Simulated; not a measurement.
Program: an electronic-structure code.

The input (input.yaml):

```yaml
crystal:
  lattice:
    - [6.688374, 0.0, 0.0]
    - [0.0, 6.688374, 0.0]
    - [0.0, 0.0, 6.688374]
  atoms:
    - { symbol: F, position: [0.64955528, -0.05594518, 0.07310676] }
    - { symbol: H, position: [0.72856325, -0.02912482, 0.18276013] }
    - { symbol: F, position: [0.41446959, 0.8326964, 0.57737546] }
    - { symbol: H, position: [0.29690658, 0.89703208, 0.61482769] }
    - { symbol: F, position: [0.97149341, 0.89429446, 0.88213377] }
    - { symbol: H, position: [0.8393572, 0.92230419, 0.90612605] }
    - { symbol: F, position: [0.05405812, 0.60222861, 0.21074673] }
    - { symbol: H, position: [-0.00891039, 0.52673951, 0.10541079] }
    - { symbol: F, position: [-0.00213124, 0.05864481, 0.19743016] }
    - { symbol: H, position: [0.08165436, 0.02157863, 0.09447167] }
    - { symbol: F, position: [0.66603491, 0.60132731, 0.78967191] }
    - { symbol: H, position: [0.72352359, 0.65615214, 0.6754285] }
    - { symbol: F, position: [0.78801172, 0.72983168, 0.43021275] }
    - { symbol: H, position: [0.9135664, 0.68057456, 0.37481654] }
    - { symbol: F, position: [0.93613555, 0.3837007, 0.9061067] }
    - { symbol: H, position: [0.83112076, 0.46318791, 0.85647972] }
basis:
  ecutwfc: 500.0
kpoints:
  mp_grid: { grid: [1, 1, 1] }
hamiltonian:
  xc: r2scan
  dispersion: d3bj
scf:
  occupations: { method: fermi_dirac, width: 0.05 }
  lower_state_search: "off"
  max_iter: 72
md:
  timestep: 0.5
  n_steps: 25
  ensemble: nvt_langevin
  temperature: 500.0
  initial_velocities: maxwell_boltzmann
  seed: 704870
  friction: 0.005
  dt: 0.5
```

Run as:

```bash
$ dft run input.yaml --threads 1 --pin off --max-ram 3072MiB --backend cpu --events-out ev --progress --plain --runs-dir out
```

Problem. Does this input run?

Solution. The program refused the input.

```
Error: YAML parse error: error: line 42 column 3: unknown field `dt`, expected one of timestep, n_steps, ensemble, temperature, temperature_schedule, friction, pressure, stress_2d, fix_cell, beads, quantum_up_to, nose_hoover, initial_velocities, initial_site_velocities, seed, constraints, density_extrapolation, masses
  --> <input>:42:3
   |
40 |   seed: 704870
41 |   friction: 0.005
42 |   dt: 0.5
   |   ^ unknown field `dt`, expected one of timestep, n_steps, ensemble, temperature, temperature_schedule, friction, pressure, stress_2d, fix_cell, beads, quantum_up_to, nose_hoover, initial_velocities, initial_site_velocities, seed, constraints, density_extrapolation, masses
43 | checkpoint: { write: ck, compress: false, write_wavefunctions: fals…
```

Run time: the r2SCAN-D3(BJ) dynamics run behind this (16 atoms in its input) lasted 0.02 s of wall time on one thread of Arm Neoverse V1. The host was shared with other jobs. The program was a development build.
